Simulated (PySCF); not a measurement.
Choosing a molecule for a target property.

Species are written as SMILES; each is one conformer at its optimised geometry, gas phase, non-relativistic unless stated. Electronic properties by PySCF.

The conformers computed, where there is a choice (atom-mapped SMILES and torsion angles):
- `[CH3:1][CH2:2][CH2:3]/[CH:4]=[N:5]/[SiH2:6][PH2:7]`: C1–C2–C3–C4 66°, C2–C3–C4–N5 -111°, C4–N5–Si6–P7 -97°, H–P7–Si6–N5 -61°, H–P7–Si6–N5 -154°
- `[O:1]=[CH:2]/[C:3](=[CH:4]/[O:5][SiH3:6])[CH:7]([F:8])[F:9]`: O1–C2–C3–C4 0°, C3–C4–O5–Si6 180°, C2–C3–C7–F8 -59°
- `[O:1]=[CH:2][O:3][C@@:4]1([F:5])[SiH2:6][CH2:7][C@@H:8]1[F:9]`: O1–C2–O3–C4 -5°, C2–O3–C4–F5 -98°

The conformers of `O=C[C@@H]1OC[C@H](F)[Si@@H]1F` aren't listed.

**Question.** Wanted: HOMO energy below -9.3 eV (CAM-B3LYP/def2-SVPD) and lowest singlet excitation above 4 eV (TDDFT CAM-B3LYP/def2-SVPD), at GFN2-xTB geometries. Which candidate meets both?
A. `O=C[C@@H]1OC[C@H](F)[Si@@H]1F`
B. `O=C/C(=C/O[SiH3])C(F)F`
C. `O=CO[C@@]1(F)[SiH2]C[C@@H]1F`
D. `[SiH2](P)/N=C/CCC`

**Answer.** C. Computed values:
| species | HOMO energy | lowest singlet excitation |
| --- | --- | --- |
| O=CO[C@@]1(F)[SiH2]C[C@@H]1F | -9.41 eV | 5.74 eV |
| O=C[C@@H]1OC[C@H](F)[Si@@H]1F | -9.23 eV | 4.33 eV |
| O=C/C(=C/O[SiH3])C(F)F | -9.10 eV | 3.86 eV |
| [SiH2](P)/N=C/CCC | -8.28 eV | 4.18 eV |

Cost: 4 timed runs behind this (TDDFT CAM-B3LYP/def2-SVPD; inputs of 15 to 19 atoms) took 60 s to 2.3 min of wall time each, on one thread of Arm Neoverse N1 or Arm Neoverse V1. The hosts were shared, so the times are rough.
